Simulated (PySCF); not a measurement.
# A survey of ³¹P NMR shifts

PySCF 2.14.0 with density-fitted response routines calculation with geometry from GFN2-xTB and shielding tensors at PBE0/pcSseg-1 (GIAO); non-relativistic Hamiltonian, single conformer, gas phase, one averaged value for each set of equivalent atoms.

Shieldings were converted by a linear fit to measured shifts: ³¹P (scatter 18.1 ppm rms vs H3PO4, solution or neat liquid). A few per cent of atoms miss by over 2 rms, more outside the fitted compound classes.

(1) Give the ³¹P shifts of `COc1pcpc(C#N)p1`, `c1ccc2cpccc2c1`.

(2) Order these by ³¹P shift, lowest first.
A. CSC/P=C\C(F)(F)F
B. CCc1pcnc(C)c1C
C. Cc1cpc(C(C)C)cn1
D. CCCC[P@](C)(=O)CC

## Answers

(1) 
| compound | environment | δ (ppm) |
| --- | --- | --- |
| [CH3:1][O:2][c:3]1[p:4][cH:5][p:6][c:7]([C:8]#[N:9])[p:10]1 | P6: phosphorus bonded to 2 C, in a 6-membered ring | 235.2 |
| [CH3:1][O:2][c:3]1[p:4][cH:5][p:6][c:7]([C:8]#[N:9])[p:10]1 | P10: phosphorus bonded to 2 C, in a 6-membered ring | 228.3 |
| [CH3:1][O:2][c:3]1[p:4][cH:5][p:6][c:7]([C:8]#[N:9])[p:10]1 | P4: phosphorus bonded to 2 C, in a 6-membered ring | 160.0 |
| c1ccc2cpccc2c1 | phosphorus bonded to 2 C, in a 6-membered ring | 187.1 |

(2) D (17.7 ppm, phosphorus bonded to 3 C, O), B (173.6 ppm, phosphorus bonded to 2 C, in a 6-membered ring), C (228.0 ppm, phosphorus bonded to 2 C, in a 6-membered ring), A (257.7 ppm, phosphorus bonded to 2 C).

Time and hardware: 6 timed runs behind this (PBE0/pcSseg-1 NMR shielding; inputs of 14 to 26 atoms) took 46 to 86 s of wall time each (median 59 s), on one thread of Arm Neoverse V1 or Arm Neoverse V2 (where recorded). Some hosts were shared, so the times are rough.
